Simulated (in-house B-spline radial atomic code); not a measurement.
Ionisation energies along the 8-electron series, configuration [He] 2s2 2p4, as differences of self-consistent energies. NIST's values go from ground level to ground level; the uncertainty of those that are theory runs from under 0.1 % in few-electron ions to several per cent in heavy many-electron ones. Computed with a B-spline radial code for spherical atoms: non-relativistic Hartree-Fock, average of the configuration, point nuclei.

For ions that NIST doesn't list, the configuration is carried over from the isoelectronic series.

This level leaves out relativity, spin-orbit splitting included, which matters for heavy ions.

```csv
ion,configuration after,ionisation energy (eV),IE/(q+1)² (eV),-ε less Coulomb ΔSCF (eV),tabulated value (eV),computed minus tabulated (eV)
Pu86+,[He] 2s2 2p3,26834.8,3.5454,2.0822,27400,-565
Am87+,[He] 2s2 2p3,?,?,?,?,?
Cm88+,[He] 2s2 2p3,28057.2,3.5421,2.0823,28700,-643
Bk89+,[He] 2s2 2p3,28678.7,3.5406,2.0823,29300,-621
Cf90+,[He] 2s2 2p3,29306.9,3.5391,2.0823,30000,-693
Es91+,[He] 2s2 2p3,29942.0,3.5376,2.0823,30700,-758
Fm92+,[He] 2s2 2p3,30583.8,3.5361,2.0823,31300,-716
Md93+,[He] 2s2 2p3,31232.5,3.5347,2.0823,32000,-768
No94+,[He] 2s2 2p3,31887.9,3.5333,2.0823,32700,-812
Lr95+,[He] 2s2 2p3,32550.2,3.5319,2.0823,33400,-850
Rf96+,[He] 2s2 2p3,33219.3,3.5306,2.0823,34100,-881
Db97+,[He] 2s2 2p3,33895.1,3.5293,2.0823,34800,-905
Sg98+,[He] 2s2 2p3,?,?,?,?,?
Bh99+,[He] 2s2 2p3,?,?,?,?,?
Hs100+,[He] 2s2 2p3,35963.6,3.5255,2.0823,37000,-1036
Mt101+,[He] 2s2 2p3,36666.6,3.5243,2.0823,37800,-1133
Ds102+,[He] 2s2 2p3,37376.5,3.5231,2.0824,38500,-1123
Rg103+,[He] 2s2 2p3,38093.2,3.5219,2.0824,-,-
```

(1) Fill in the row of Am87+.

(2) Fill in the row of Sg98+.

(3) Fill in the row of Bh99+.

Results:

(1) ionisation energy (eV): 27442.6; IE/(q+1)² (eV): 3.5437; -ε less Coulomb ΔSCF (eV): 2.0822; tabulated value (eV): 28040; computed minus tabulated (eV): -597.

(2) ionisation energy (eV): 34577.8; IE/(q+1)² (eV): 3.528; -ε less Coulomb ΔSCF (eV): 2.0823; tabulated value (eV): 35600; computed minus tabulated (eV): -1022.

(3) ionisation energy (eV): 35267.3; IE/(q+1)² (eV): 3.5267; -ε less Coulomb ΔSCF (eV): 2.0823; tabulated value (eV): 36300; computed minus tabulated (eV): -1033.

Run times: 36 timed runs behind this needed 0.02 to 0.08 s of wall time each (median 0.03 s), on one thread (processor not recorded).
